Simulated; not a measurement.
Input (B3LYP-D3(BJ)/def2-TZVP):

Input:
```yaml
crystal:
  periodic: [false, false, false]
  atoms:
    - {symbol: Al, position_ang: [-0.92513878, -0.92047198, -0.82305136]}
    - {symbol: O, position_ang: [0.18674607, 0.17982017, 0.15087682]}
    - {symbol: H, position_ang: [0.76571040, 0.75271997, 0.65816395]}
basis:
  gaussian:
    orbitals: def2-TZVP
hamiltonian:
  xc: b3lyp
  dispersion: d3bj
total_charge: -1
magnetization: {spin_polarized: true, initial_magnetization: 1}
relax: {f_tol: 0.002, max_steps: 150}
```

End of the output:

```
relax step  18: F+E_penalty+E_count = -8662.40974167 eV  Δ(F+E_penalty+E_count) = -1.167e-2 eV  max|allowed force component| = 2.727e-2 eV/Å  Δτ_max = 0.0266 Å  (54 SCF iters, accepted)
these checks for a lower state are left out or cut short: starts, cluster_reference, orbital_swaps, neighbouring_geometries, increment
integrals: 0.01 GiB planned
454 factors; their error is unknown
mean field: 0.19 GiB planned
mean field -8662.34918265 eV, -318.3354609112 hartree, gradient 1.0e-5 eV, S^2 0.756604; 0 other end points of the search recorded, 0 dependent functions left out
the calculation of the forces begins
reference -8662.34935834 eV, -318.3354673678 hartree; 12, 11 occupied and 62, 63 virtual orbitals, 454 factors
relax step  19: F+E_penalty+E_count = -8662.40977987 eV  Δ(F+E_penalty+E_count) = -3.820e-5 eV  max|allowed force component| = 2.390e-3 eV/Å  Δτ_max = 0.0024 Å  (35 SCF iters, accepted)
these checks for a lower state are left out or cut short: starts, cluster_reference, orbital_swaps, neighbouring_geometries, increment
integrals: 0.01 GiB planned
454 factors; their error is unknown
mean field: 0.19 GiB planned
mean field -8662.34918422 eV, -318.3354609690 hartree, gradient 1.3e-5 eV, S^2 0.756603; 0 other end points of the search recorded, 0 dependent functions left out
the calculation of the forces begins
reference -8662.34935992 eV, -318.3354674258 hartree; 12, 11 occupied and 62, 63 virtual orbitals, 454 factors
relax step  20: F+E_penalty+E_count = -8662.40978088 eV  Δ(F+E_penalty+E_count) = -1.009e-6 eV  max|allowed force component| = 8.933e-5 eV/Å  Δτ_max = 0.0005 Å  (30 SCF iters, accepted)
integrals: 0.01 GiB planned
454 factors; their error is unknown
mean field: 0.19 GiB planned
mean field evaluation 512: about -8660.9158 eV, gradient 1.6e1 eV
mean field evaluation 544: about -8662.0184 eV, gradient 2.4e0 eV
mean field -8662.34918422 eV, -318.3354609690 hartree, gradient 1.3e-5 eV, S^2 0.756603; 7 other end points of the search recorded, 0 dependent functions left out
the calculation of the forces begins
reference -8662.34935992 eV, -318.3354674258 hartree; 12, 11 occupied and 62, 63 virtual orbitals, 454 factors
Total energy: -8662.40995658 eV, -318.3376943120 hartree
Atom 0 at    -0.776323    -0.917728    -0.584920 Å, force     0.000021     0.000052    -0.000005 eV/Å
Atom 1 at     0.178790     0.543788    -0.133022 Å, force    -0.000032    -0.000089     0.000015 eV/Å
Atom 2 at     0.624851     0.386008     0.703931 Å, force     0.000011     0.000038    -0.000010 eV/Å
Dipole moment:     0.409394     0.411268     0.353975 e Å
```
